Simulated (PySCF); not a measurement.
## How the electrostatic solvation energy scales with the dielectric constant

System: C3H9ClSi (SMILES CC[SiH](C)Cl), singlet, geometry from GFN2-xTB. Level: M062X/6-31G (PySCF). Sums are taken with unrounded values, so a last digit can differ.

IEF-PCM at a fixed geometry gives E(solvent) - E(gas) = -3.18 kcal/mol in acetonitrile (ε = 35.688). Other solvents: 2-propanol (ε = 19.264), tetrahydrofuran (ε = 7.4257), toluene (ε = 2.3741).

Estimate the other solvents by scaling with f(ε) = (ε - 1)/(2ε + 1) (Onsager, for a dipole).

f = 0.4793 for acetonitrile; each estimate is -3.18 × f(ε)/0.4793.
| solvent | f(ε) | estimate (kcal/mol) | IEF-PCM run (kcal/mol) |
|---|---|---|---|
| 2-propanol | 0.4621 | -3.07 | -3.06 |
| tetrahydrofuran | 0.4054 | -2.69 | -2.68 |
| toluene | 0.2390 | -1.59 | -1.57 |
The scaling leaves out higher multipoles, the cavity's shape and the solute's polarisation. Cavity and dispersion terms are in neither column.
